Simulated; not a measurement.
C7H12 can be A, `C=C1CCCCC1`, or B, `CC1=CCCCC1`.

Gas-phase electronic energies from the program, PBE0-D4/def2-TZVP geometries. CBS: MP2 limit from def2 TZ/QZ plus the TZ coupled-cluster correction, frozen cores. DFT in def2-TZVPP. B3LYP here is the variant with VWN-RPA as its local correlation; programs differ in this.

Q: Which isomer does CCSD(T)/CBS put lower? Give the gap. (Best estimate.)

A: the program gave: B, by 1.7 kcal/mol.

Q: Give E(B) − E(A) in kcal/mol with B2PLYP, PBE-D4, MP2/def2-TZVPP, PBE0-D4, r2SCAN-D4, B3LYP-D4, B3LYP. (An estimate is asked.)

A: The calculation gave: B2PLYP -2.2, PBE-D4 -2.6, MP2/def2-TZVPP -1.7, PBE0-D4 -2.5, r2SCAN-D4 -2.4, B3LYP-D4 -2.1, B3LYP -2.5. None reverses the order clearly.

Largest T1 diagnostic: 0.010.

Wall times of runs on species here: PBE0-D4/def2-TZVP relaxation (2 runs), 21 to 22 s each. They ran on one NVIDIA H100 GPU, with 2 threads of AMD EPYC 7R13. Shared hosts and GPUs; development build.
